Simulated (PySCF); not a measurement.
niobium atom (Nb), sextet (core potentials on Nb). Base run: M062X/def2-SVP (PySCF).

Input for PySCF:
```python
from pyscf import gto, scf, dft

mol = gto.Mole()
mol.atom = '''
    Nb    0.00000000    0.00000000    0.00000000
'''
mol.basis = 'def2-svp'
mol.ecp = {'Nb': 'def2-svp'}
mol.spin = 5
mol.verbose = 4
mol.build()

mf = dft.UKS(mol)
mf.xc = 'm062x'
mf.kernel()
```

Each row names what was changed in the base input (with any setting that the change needs).

| change | ΔE vs base (kcal/mol) | <S^2> | SCF cycles | outcome |
|---|---|---|---|---|
| base | 0.000 | 8.750 | 13 | converged |
| charge = 1; multiplicity = 3; reference = restricted open-shell | - | - | 50 | not converged |
| charge = 1; multiplicity = 3 | - | - | 50 | not converged |
| charge = -1; multiplicity = 1 | - | - | 50 | not converged |
| charge = 2; multiplicity = 6 | - | - | 50 | not converged |
| charge = 1; multiplicity = 1 | 161.3 | 0.000 | 37 | converged |
| charge = 0; multiplicity = 10 | 1414.0 | 24.750 | 18 | converged |
| charge = 0; multiplicity = 8 | 651.0 | 15.750 | 16 | converged |
| charge = 2; multiplicity = 6; reference = restricted open-shell | 1161.5 | 8.750 | 41 | converged |
| reference = restricted open-shell | 0.091 | 8.750 | 17 | converged |
| charge = 0; multiplicity = 8; reference = restricted open-shell | 651.3 | 15.750 | 15 | converged |
| charge = 0; multiplicity = 4 | - | - | 50 | not converged |

Open shells are given as the SCF converged; they aren't shown to be the lowest states, and a large step between rows can be another state.

All states are at the same geometry, so the differences are vertical. Another spin state of an ion may lie lower. Anions depend strongly on diffuse functions, and one that lies above the neutral species isn't bound at this level. A row whose <S^2> is well above S(S+1) is a mixture of spin states.
